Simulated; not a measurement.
`C[SiH2][AlH][CH2]O` + `[AlH3]` → `C[SiH2][AlH][AlH2]` + CH₃OH  (formal exchange of groups at the Al–C bond)

Calculated with an electronic-structure code (gas phase, PBE0-D4/def2-TZVP geometries, no zero-point term in ΔE). CCSD(T)/CBS adds triple-zeta CCSD(T) − MP2 to the extrapolated MP2 energy (def2 sets, frozen cores). This one scheme is used for every species. DFT in def2-TZVPP. B3LYP here is the variant with VWN-RPA as its local correlation; programs differ in this. Each species was taken in one conformer, which may not be the lowest.

`C[SiH2][AlH][CH2]O`:

Z-matrix (Å, degrees):
```
C
Si 1 1.882
H 1 1.092 2 110.7
H 1 1.092 2 111.1 3 120.3
H 1 1.091 2 109.9 3 -118.8
Al 2 2.456 1 113.4 3 66.2
H 2 1.495 1 109.9 3 -59.0
H 2 1.498 1 109.2 3 -174.1
C 6 1.978 2 119.7 1 27.8
H 6 1.596 2 124.1 1 -153.9
O 9 1.426 6 109.8 2 -0.0
H 9 1.103 6 109.5 2 -122.7
H 9 1.103 6 109.1 2 122.4
H 11 0.960 9 109.0 6 179.4
```

`[AlH3]`:

Z-matrix (Å, degrees):
```
Al
H 1 1.586
H 1 1.586 2 120.0
H 1 1.586 2 120.0 3 -179.9
```

`C[SiH2][AlH][AlH2]`:

Z-matrix (Å, degrees):
```
C
Si 1 1.885
H 1 1.093 2 110.9
H 1 1.092 2 111.1 3 -120.1
H 1 1.093 2 110.8 3 119.9
Al 2 2.467 1 114.3 3 -59.9
H 2 1.496 1 108.9 3 177.6
H 2 1.496 1 108.9 3 62.6
Al 6 2.588 2 123.1 1 -0.3
H 6 1.599 2 116.5 1 179.7
H 9 1.597 6 122.0 2 88.7
H 9 1.597 6 122.0 2 -89.3
```

CH₃OH:

Cartesian coordinates in Å:
```
C -0.030 -0.148 0.322
O -0.139 0.858 -0.658
H -0.418 0.268 1.253
H 1.010 -0.454 0.494
H -0.621 -1.039 0.075
H 0.199 0.515 -1.487
```

CCSD(T)/CBS gives -24.9 kJ/mol.

Q: Another level gave -34.4 kJ/mol. Which?
A. PBE-D4/def2-TZVPP
B. SCS-MP2/def2-TZVPP
C. B3LYP/def2-TZVPP
D. ωB97M-V/def2-TZVPP

A: A. PBE-D4 -34.4, B3LYP -25.1, SCS-MP2/def2-TZVPP -19.4, ωB97M-V -11.0 kJ/mol.

Largest T1 diagnostic among the species: 0.012.

The D4 term adds +4.4 kJ/mol with B3LYP and +2.4 kJ/mol with PBE0; it sums over pairs of atoms, weighted by their polarisabilities, and B3LYP, whose exchange is more repulsive, gets the larger term.

CCSD(T)/CBS has its own doubt, a few kJ/mol and more with outer-core shells, so smaller differences from it don't rank the levels.

Wall-clock times of runs on species here (4 to 14 atoms): PBE-D4/def2-TZVPP single point (4 runs), 0.4 to 3.4 s each; PBE0-D4/def2-TZVPP single point (4 runs), 0.35 to 5.5 s each; B97M-V/def2-TZVPP single point (3 runs), 1 to 4.3 s each; PBE0-D4/def2-TZVP relaxation (4 runs), 1.1 s to 2.2 min each; CCSD(T)/def2-TZVPP single point (4 runs), 0.85 s to 15 min each; PBE0-D4/def2-TZVP vibrational analysis (3 runs), 6 to 88 s each. They ran on 2 to 4 threads of Arm Neoverse V1 or Intel Xeon Platinum 8581C (where recorded). Some hosts were shared, so the times are rough. The program was a development build.
